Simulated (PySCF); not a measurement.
Gas-phase reaction: C6H5OH (phenol) + 2 H ⇌ C2H4O (ethylene oxide) + 2 C2H2 (acetylene)

Method: PySCF energies (xtb for GFN2) plus ideal-gas RRHO corrections (1 bar). The comparison is the NASA 1993 polynomial table, which mixes measured and estimated data. † marks an energy on the PBE0/def2-TZVP geometry and frequencies; other levels use their own. Open shells (unrestricted): H (multiplicity 2); the rest are closed-shell singlets. GFN2 has no spin-polarisation term. B3LYP is the form with VWN-RPA correlation. The harmonic model lacks anharmonicity and excited electronic states, which grow with temperature; levels with a mode under 35 cm⁻¹ are left out. Internal rotation in C6H5OH (phenol) is treated as a harmonic vibration of one conformer, which makes the entropy rough. The table's entry may be an old estimate for C6H5OH (phenol), C2H4O (ethylene oxide) (not checked at source).

| level | ΔH°(298 K), kJ | minus table | ΔG°(1200 K), kJ |
|---|---|---|---|
| table | 64.2 | - | -42.3 |
| B3LYP/def2-TZVP† | 56.8 | -7.4 | -50.6 |
| BLYP/def2-TZVP† | 35.4 | -28.8 | -72.0 |
| GFN2-xTB | -27.8 | -92.0 | -136.5 |
| M06-2X/def2-TZVP† | 69.6 | 5.4 | -37.9 |
| PBE/def2-SVP | 163.4 | 99.2 | 54.6 |
| PBE0/def2-SVP† | 180.0 | 115.8 | 72.5 |
| LDA/def2-TZVP† | 174.5 | 110.3 | 67.1 |
| ωB97X-V/def2-TZVP† | 90.4 | 26.2 | -17.0 |
